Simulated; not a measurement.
All-electron atom: Hs3+ in [Rn] 5f14 6d3 7s1 6f1 (not the ground configuration). Calculated with a radial shooting solver on a logarithmic mesh with Libxc functionals: Dirac Kohn-Sham, PBE, spin-unpolarised, spherical densities, finite nucleus; open shells are shared between the two j in proportion to 2j + 1; Fermi nuclear charge, rms radius 5.97 fm (estimated from 0.836 A^(1/3) + 0.57 fm).

X-ray form factor f0, the Fourier transform of the density (f0(0) = 105):

sin(theta)/lambda (1/angstrom),f0 (electrons)
0.05,103.837
0.1,100.829
0.15,96.796
0.2,92.268
0.25,87.551
0.3,82.859
0.4,74.059
0.5,66.380
0.6,59.882
0.8,49.899
1,42.786
1.25,36.314
1.5,31.315
2,23.476

Run time: the run behind this took 0.32 s on one thread (processor not recorded).
